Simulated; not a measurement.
Reactions of H₈OSi₂Sn, SMILES `O[SiH2][SnH2][SiH3]`.

Computed with an electronic-structure code on PBE0-D4/def2-TZVP structures; ΔE is electronic, products minus reactants. CBS: MP2 limit from def2 TZ/QZ plus the TZ coupled-cluster correction, frozen cores. This one scheme is used for every species. Elements past krypton have def2 core potentials. For Ge, Sn outer-core shells are correlated without core-valence functions, which leaves a few kJ/mol of doubt a bond. Scalar relativity is left out up to krypton. One conformer a species, not always the lowest.

| reaction | MP2/CBS(def2) (kcal/mol) | CCSD/CBS(def2) (kcal/mol) |
| --- | --- | --- |
| `O[SiH2][SnH2][SiH3]` + `C=C[SiH2]N` → `C=C[SiH2]N[SiH2]O` + `[SiH3][SnH3]` | -13.3 | -13.3 |
| `O[SiH2][SnH2][SiH3]` + `N[SiH](O)O` → `O[SiH2]N[SiH](O)O` + `[SiH3][SnH3]` | -14.2 | -14.3 |
| `O[SiH2][SnH2][SiH3]` + CH₃NH₂ → `C[NH][SnH2][SiH3]` + `O[SiH3]` | 7.6 | 8.4 |
| `O[SiH2][SnH2][SiH3]` + `C[NH][GeH2][F]` → `C[NH][SnH2][SiH3]` + `O[SiH2][GeH2][F]` | 13.7 | 13.0 |
| `O[SiH2][SnH2][SiH3]` + `OC=S` → `[SiH3]C=S` + `O[SiH2][SnH2][OH]` | -0.5 | -0.8 |
| `O[SiH2][SnH2][SiH3]` → `O[SiH2][SiH2][SnH3]` | 6.1 | 5.2 |
| `O[SiH2][SnH2][SiH3]` + HCl → `[SiH3][SnH2][Cl]` + `O[SiH3]` | -17.6 | -17.6 |
| `O[SiH2][SnH2][SiH3]` + `[SiH3][GeH3]` → `O[SiH2][SiH2][GeH3]` + `[SiH3][SnH3]` | 6.9 | 5.7 |
| `O[SiH2][SnH2][SiH3]` + `C=[C]([AlH2])S` → `[SiH3][SnH2][SH]` + `C=[C]([AlH2])[SiH2]O` | -20.5 | -20.7 |
| `O[SiH2][SnH2][SiH3]` + H₂O → `O[SiH2][SnH2][OH]` + SiH₄ | 5.5 | 5.1 |

Problem. Give the CCSD(T)/CBS values in the same order. (Best estimate.)

Solution. The program gave: -13.2, -14.3, 8.1, 12.6, -0.4, 4.9, -16.8, 5.6, -20.0, 5.2 kcal/mol.

Largest T1 diagnostic: 0.018, for `OC=S`.

Wall times of runs on species here (2 to 15 atoms): PBE0-D4/def2-TZVP relaxation (24 runs), 0.65 s to 2.8 min each on 2 to 4 threads, plus one NVIDIA H100 GPU for 2 of the runs; PBE0-D4/def2-TZVP vibrational analysis (18 runs), 0.8 s to 5.4 min each on 2 to 4 threads. They ran on various AMD EPYC, Arm Neoverse and Intel Xeon processors (where recorded). Some hosts and some GPUs were shared with other jobs. The program was a development build.
